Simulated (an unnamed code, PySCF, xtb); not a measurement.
Energy difference 4 R1 + R2 → P1 + P2 + 2 P3 + P4, each structure at its B3LYP-D3(BJ)/def2-TZVP stationary point, reached from a drawn start (curvature not checked).
P1: CH4 (SMILES C), charge 0, multiplicity 1.
R1: H2 (SMILES [H][H]), charge 0, multiplicity 1.
P2, HCl (SMILES Cl) (charge 0, multiplicity 1):
```xyz
2

Cl     0.0000     0.0000     0.6410
H      0.0000     0.0000    -0.6410
```
P3: HF (SMILES F), charge 0, multiplicity 1.
P4: SiH4 (SMILES [SiH4]), charge 0, multiplicity 1.
R2, CH3ClF2Si (SMILES C[Si](F)(F)Cl) (charge 0, multiplicity 1):
```tsv
atom	x (Å)	y (Å)	z (Å)
Si	0.8066	0.1480	0.0622
F	1.1605	1.6818	-0.1471
F	1.3919	-0.2624	1.4800
C	-1.0094	-0.1201	0.0000
Cl	1.8055	-0.9222	-1.3586
H	-1.2451	-1.1728	0.1600
H	-1.4059	0.1786	-0.9710
H	-1.5039	0.4692	0.7745
```

P less R. No zero-point or thermal terms.

Correlated levels freeze the cores.

The values were computed with the unnamed code; PySCF for the D3/D4 terms; xtb for the GFN methods. All values are computed, each at the level named.

```json
[
 {"level": "GFN2-xTB", "reaction energy (kcal/mol)": "39.02"},
 {"level": "SVWN5/def2-TZVPP", "reaction energy (kcal/mol)": "73.21"},
 {"level": "r2SCAN-D3(BJ)/def2-TZVPP", "reaction energy (kcal/mol)": "81.09"},
 {"level": "PBE0/def2-TZVPP", "reaction energy (kcal/mol)": "69.58"},
 {"level": "B2PLYP/def2-TZVPP", "reaction energy (kcal/mol)": "74.40"},
 {"level": "B2PLYP-D4/def2-TZVPP", "reaction energy (kcal/mol)": "76.31"},
 {"level": "MP2/cc-pV(T+d)Z", "reaction energy (kcal/mol)": "79.89"},
 {"level": "SCS-MP2/cc-pV(D+d)Z", "reaction energy (kcal/mol)": "62.31"},
 {"level": "CCSD(T)/cc-pV(T+d)Z", "reaction energy (kcal/mol)": "?"}
]
```

Complete the blanks.


- CCSD(T)/cc-pV(T+d)Z, reaction energy (kcal/mol): 74.10
